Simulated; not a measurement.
Consider the redistribution: `Cl[SiH2]C#C[SiH2]Cl` + `CC(C)O[SiH](F)Cl` → `CC(C)O[SiH2]Cl` + `F[SiH](Cl)C#C[SiH2]Cl`.

Program: an electronic-structure code. Geometries: PBE0-D4/def2-TZVP. ΔE: electronic, gas phase. CCSD(T)/CBS adds triple-zeta CCSD(T) − MP2 to the extrapolated MP2 energy (def2 sets, frozen cores). This one scheme is used for every species. DFT in def2-TZVPP. One conformer a species, not always the lowest.

```tsv
level	ΔE (eV)
PBE0-D4	0.16
MP2/def2-TZVPP	0.15
SCS-MP2/def2-TZVPP	0.14
HF/CBS(def2)	0.17
```

What does CCSD(T)/CBS give? (Estimate.)

Computed: +0.16 eV. The listed levels differ from it by 0.00, -0.01, -0.02, 0.01 eV.

Largest T1 diagnostic among the species: 0.011.

CCSD(T)/CBS has its own doubt, a few kJ/mol and more with outer-core shells, so smaller differences from it don't rank the levels.

Wall times of runs on species here: PBE0-D4/def2-TZVP vibrational analysis (2 runs), 71 s to 4 min each. They ran on 2 to 4 threads (processor not recorded), plus one NVIDIA H100 GPU for one of the runs. Some shared GPUs; development build.
